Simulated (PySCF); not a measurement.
**Finite-field polarisability of H⁻ (hydrogen, charge -1)**

1s2, closed-shell 1S. All numbers are calculated (PySCF 2.14, the spin-free X2C one-electron Hamiltonian (Gaussian nucleus), in dyall-av3z). Frozen: nothing. Energy changes in a uniform field (μhartree):

| axis | F (au) | HF | MP2 | CCSD | CCSD(T) |
| --- | --- | --- | --- | --- | --- |
| x | 0.0024 | -97.962 | -101.274 | -114.006 | -114.006 |
| x | 0.0048 | -391.759 | -404.932 | -455.722 | -455.722 |

Task: Derive α along x at CCSD(T) from the two fields.

Result: With ΔE = −αF²/2 − γF⁴/24, α = −(16 ΔE(F) − ΔE(2F))/(6F²) = 39.59 bohr³.

Task: And the mean polarisability at each level?

Result: HF 34.02, MP2 35.17, CCSD 39.59, CCSD(T) 39.59 bohr³.

The polarisability of an anion needs two sets of diffuse s and p functions; this basis lacks them, so these values show the method and not the converged property.
